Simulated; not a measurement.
The gradient vanishes at this geometry of C2H4Ge (drawn as C#[C][GeH3]) (point group C2v).

```xyz
7

C      2.0723     0.0000     0.0000
C      0.8564     0.0000     0.0000
Ge    -1.1366     0.0000     0.0000
H      3.1394     0.0000     0.0000
H     -1.0815     1.5897     0.0000
H     -1.0815    -1.5897     0.0000
H     -2.7683     0.0000     0.0000
```
Charge 0, spin multiplicity 1.

**Question.** A frequency calculation with PBE0/def2-TZVP, restricted follows. What does it show?

**Answer.** First-order saddle, 1789i cm⁻¹. Harmonic wavenumbers (cm⁻¹): 1789i, 106, 161, 383, 665, 710 (the lowest ones). The lowest imaginary mode moves mainly H7, H5, H6. Stepping along it and relaxing lowers the energy by 87.8 kcal/mol: the bonds are kept (that point against this one: Ge–H 1.53 against 1.59/1.63 Å; C–Ge 1.90 against 1.99 Å; sorted bond angles differing by up to 71°), and the point group is then C3v (minimum).  The drop is so large because the germanium is square-planar at the saddle, held there by symmetry, and becomes tetrahedral on relaxing.
